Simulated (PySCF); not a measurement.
Species: C₇H₉O (charge +1).
Geometry (GFN2-xTB, Å), atoms numbered from 1 in this order:
```xyz
17
C7H9O angstrom
C     -2.825   -0.673   -0.491
C     -1.332   -0.385   -0.469
C     -0.883   -0.032    0.966
C      0.518    0.240    1.005
C      1.705    0.467    1.021
C      3.150    0.756    1.101
C      3.308    0.536   -0.263
O      3.305    0.333   -1.368
H     -3.392    0.195   -0.164
H     -3.070   -1.513    0.154
H     -3.135   -0.919   -1.503
H     -1.106    0.450   -1.135
H     -0.779   -1.259   -0.817
H     -1.431    0.847    1.314
H     -1.106   -0.869    1.632
H      3.697    0.055    1.743
H      3.368    1.782    1.424
```

Structure optimised with GFN2-xTB, isolated species.

Take the most abundant isotopes and a rigid rotor. The values belong to one conformer with, in the numbering `[CH3:1][CH2:2][CH2:3][C:4]#[C:5][CH2:6][C:7]#[O+:8]`, C1–C2–C3–C4 180°.

(1) What are A, B and C (MHz)?

(2) What kind of rotor is it?

(3) What does the inertial defect say?

(4) Give the other two planar moments, Paa and Pbb, and the rms extents of the mass along the axes.

(5) List the rotational levels J(Ka,Kc) to J = 4 (MHz).

(6) Estimate the classical rotational partition function at 25 K, 200 K and 500 K.

Results:

(1) Ia = 107.69, Ib = 604.74, Ic = 699.74 u·Å²; 505379 MHz·u·Å²/I gives A = 4693, B = 835.7, C = 722.2 MHz.

(2) A near-prolate asymmetric top: κ = (2 × 835.7 − 4693 − 722.2)/(4693 − 722.2) = -0.94.

(3) Not planar: Δ = Ic − Ia − Ib = -12.69 u·Å². For a rigid frame Δ = −2 Σ m c², so Σ m c² = 6.35 u·Å² lies off the ab plane, practically all of it from hydrogen. The atom farthest from that plane is 0.89 Å away.

(4) Paa = Σ m a² = (Ib + Ic − Ia)/2 = 598.39 and Pbb = Σ m b² = (Ia + Ic − Ib)/2 = 101.35 u·Å². With the mass M = 109.07 u, the rms extents √(P/M) along a, b and c are 2.34, 0.96, 0.24 Å.

(5) Above 0(0,0):
J = 1: 1(0,1) 1558, 1(1,1) 5415, 1(1,0) 5528
J = 2: 2(0,2) 4671, 2(1,2) 8417, 2(1,1) 8758, 2(2,1) 20329, 2(2,0) 20331
J = 3: 3(0,3) 9335, 3(1,3) 12919, 3(1,2) 13600, 3(2,2) 25003, 3(2,1) 25015, 3(3,1) 44573, 3(3,0) 44573
J = 4: 4(0,4) 15542, 4(1,4) 18919, 4(1,3) 20054, 4(2,3) 31232, 4(2,2) 31269, 4(3,2) 50810, 4(3,1) 50810, 4(4,1) 78202, 4(4,0) 78202

(6) Point group Cs, symmetry number σ = 1; q = (√π/σ)·√((kT/h)³/(ABC)), k/h = 20836.6 MHz/K: 12500 at 25 K, 283000 at 200 K, 1120000 at 500 K.

No GFN2-xTB frequencies stand behind this structure, so it isn't proved a minimum. No vibrational averaging or centrifugal distortion is included, and the geometry carries the error of its method.

The numbers are calculated, not measured.

Run time: the B3LYP/pcJ-1 indirect spin-spin coupling run behind this (17 atoms in its input) took 2.3 min of wall time on one thread of Arm Neoverse N1, with a peak memory of 1.3 GiB. The host was shared, so the time is rough.
